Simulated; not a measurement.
Reaction (formal exchange of groups at a C–Ge bond): `[CH3][GeH2][Cl]` + `N[SiH2][SeH]` → `C[SiH](N)[SeH]` + `[Cl][GeH3]`

Program: an electronic-structure code. Geometries: PBE0-D4/def2-TZVP. ΔE: electronic, gas phase. CCSD(T)/CBS is the MP2 limit (def2-TZVPP, def2-QZVPP) plus CCSD(T) − MP2 in def2-TZVPP, frozen cores. DFT in def2-TZVPP. For Ge, Se outer-core shells are correlated without core-valence functions, which leaves a few kJ/mol of doubt a bond. Scalar relativity is left out up to krypton. Each species was taken in one conformer, which may not be the lowest.

`[CH3][GeH2][Cl]`:

Cartesian coordinates in Å:
```
C -0.666 0.272 -0.786
Ge 0.550 -0.048 0.691
Cl 0.979 -2.170 0.733
H -1.584 -0.296 -0.640
H -0.201 -0.039 -1.722
H -0.909 1.334 -0.845
H -0.070 0.290 2.055
H 1.902 0.658 0.514
```

`N[SiH2][SeH]`:

Cartesian coordinates in Å:
```
N 0.572 1.219 0.174
Si 0.378 -0.481 0.227
Se -1.089 -1.439 -1.251
H 0.863 1.669 -0.680
H -0.068 1.803 0.687
H -0.042 -0.804 1.610
H 1.652 -1.141 -0.146
H -2.266 -0.826 -0.621
```

`C[SiH](N)[SeH]`:

```xyz
11

C     1.001   -0.493    1.012
Si   -0.193   -0.123   -0.367
N     0.016    1.514   -0.816
Se   -2.391   -0.295    0.250
H     0.827    0.169    1.862
H     2.035   -0.368    0.676
H     0.879   -1.524    1.350
H    -0.014   -1.129   -1.454
H     0.912    1.965   -0.732
H    -0.566    1.949   -1.512
H    -2.505   -1.663   -0.269
```

`[Cl][GeH3]`:

Z-matrix (Å, degrees):
```
Ge
Cl 1 2.155
H 1 1.532 2 107.1
H 1 1.532 2 107.1 3 -120.0
H 1 1.532 2 107.1 3 120.0
```

(1) Is it downhill or uphill in electronic energy at CCSD(T)/CBS, and by how much? (Estimate.)

(2) What do these levels give: PBE-D4, r2SCAN-D4, PBE, SCS-MP2/def2-TZVPP, CCSD/def2-TZVPP, SCS-MP2/def2-QZVPP? (Estimate.)

Largest T1 diagnostic among the species: 0.010.

Results:

(1) The calculation gave: Downhill: ΔE = -0.06 eV.

(2) The program gave: PBE-D4 -0.07, r2SCAN-D4 -0.09, PBE -0.05, SCS-MP2/def2-TZVPP -0.03, CCSD/def2-TZVPP -0.05, SCS-MP2/def2-QZVPP -0.04 eV.

The D4 term adds −0.03 eV with B3LYP and −0.02 eV with PBE0; it sums over pairs of atoms, weighted by their polarisabilities, and B3LYP, whose exchange is more repulsive, gets the larger term.

B3LYP here is the variant with VWN-RPA as its local correlation; programs differ in this.

Wall-clock times of runs on species here (5 to 11 atoms): PBE-D4/def2-TZVPP single point (4 runs), 1 to 2.8 s each on 2 to 4 threads; PBE0-D4/def2-TZVPP single point (4 runs), 1.1 to 3.6 s each on 2 to 4 threads; r2SCAN-D4/def2-TZVPP single point (4 runs), 1.8 to 6.5 s each on 2 to 4 threads; PBE0-D4/def2-TZVP relaxation (4 runs), 4.6 to 92 s each on 2 to 4 threads; CCSD(T)/def2-TZVPP single point (4 runs), 4.3 s to 2.7 min each on 2 to 4 threads; PBE0-D4/def2-TZVP vibrational analysis (3 runs), 14 s to 2 min each on 2 threads. They ran on Arm Neoverse V1 or Arm Neoverse V2 (where recorded). Some hosts were shared, and the program was a development build.
